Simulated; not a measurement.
One start relaxed at several levels (unnamed code in def2-TZVP with def2 ECPs; correlated levels with the program's default frozen cores; the program runs unrestricted): AgF, multiplicity 3.

```xyz
2

Ag    -0.5497    -0.4602    -0.6955
F      0.5497     0.4602     0.6955
```
Charge 0, spin multiplicity 3.

MP2 started from a stationary point reached with r2SCANh/def2-TZVP with def2 ECPs; CCSD(T) started from a stationary point reached with r2SCANh/def2-TZVP with def2 ECPs. Bonds are judged by distance (1.2 times the sum of covalent radii, 1.32 for bridging hydrogen, 1.5 where pieces are held stiffly; atoms across a flat four-ring of two O, N, S or halogen bridges, and doubly bridged s-block atoms, are not joined).

The multiplicity alone is fixed; the levels may sit in different spatial states.

```csv
level,first stationary point,lowering from it (kcal/mol),final structure,point group,Ag–F bonds (Å),lowest mode (cm⁻¹),"rough cost (core-s, shared machine)"
r2SCANh,minimum,0.0,same bonds,C∞v,1.977,440,40
CAM-B3LYP,minimum,0.0,same bonds,C∞v,1.970,456,30
MP2,minimum,0.0,same bonds,C∞v,1.903,577,40 (from a pre-relaxed start)
CCSD(T),minimum,0.0,same bonds,C∞v,1.929,534,2000 (from a pre-relaxed start)
```

Spin–orbit coupling is left out, which matters for heavy atoms.
r2SCANh: At this level the state lies 56.4 kcal/mol above the end found at multiplicity 1.
r2SCANh: At the end point <S²> = 2.01.
CAM-B3LYP: At this level the state lies 63.0 kcal/mol above the end found at multiplicity 1.
CAM-B3LYP: At the end point <S²> = 2.00.
MP2: At this level the state lies 73.7 kcal/mol above the end found at multiplicity 1.
MP2, CCSD(T): At the end point <S²> of the reference = 2.01.
CCSD(T): At this level the state lies 66.4 kcal/mol above the end found at multiplicity 1.
CCSD(T): Frozen orbitals beyond the core potentials: 1.
